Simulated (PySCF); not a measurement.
# An excited-state table with gaps

Species: C₈H₈O.
SMILES: `c1cc(ccc(c1)C)=O`

Computed with TDDFT PBE0/def2-SVPD, vertical, gas phase, core orbitals frozen in the response (PySCF). Geometry: GFN2-xTB; no solvent, vibrations or thermal averaging.

Lowest singlets, with some entries withheld (?).

```json
{"state": "S1", "E (eV)": "3.59", "f": "0.0000", "main configurations (H = HOMO, L = LUMO)": "H-1→L (94%)"}
{"state": "S2", "E (eV)": "3.72", "f": "0.0000", "main configurations (H = HOMO, L = LUMO)": "H-1→L+1 (93%)"}
{"state": "S3", "E (eV)": "3.85", "f": "0.074", "main configurations (H = HOMO, L = LUMO)": "H→L (97%)"}
{"state": "S4", "E (eV)": "?", "f": "0.132", "main configurations (H = HOMO, L = LUMO)": "H→L+1 (79%), H-2→L (19%)"}
{"state": "S5", "E (eV)": "?", "f": "0.287", "main configurations (H = HOMO, L = LUMO)": "H-2→L+1 (37%), H-2→L (34%), H-3→L (20%)"}
{"state": "S6", "E (eV)": "?", "f": "0.0044", "main configurations (H = HOMO, L = LUMO)": "H-4→L (98%)"}
```

Task: What stands in place of each question mark?

Result: 
- S4: E = 4.59 eV
- S5: E = 6.15 eV
- S6: E = 6.18 eV

Task: Where do the lowest triplets lie (Tamm–Dancoff)?

Result: T1 2.40 eV, H→L (96%); T2 3.13 eV, H→L+1 (92%). E(S1) − E(T1) = +1.19 eV.

Task: What is the mean static polarisability from the same response equations?

Result: 101.2 au (15.00 Å³), with principal values 56.8, 105.8 and 141.1 au.

Task: How far apart are S2 and S4, in eV and cm⁻¹?

Result: 4.594 − 3.724 = 0.870 eV, or about 7020 cm⁻¹.

The TDDFT PBE0/def2-SVPD run behind this (17 atoms in its input) took 53 s on one thread of Arm Neoverse V1, with a peak memory of 0.98 GiB. The host was shared, so the time is rough.
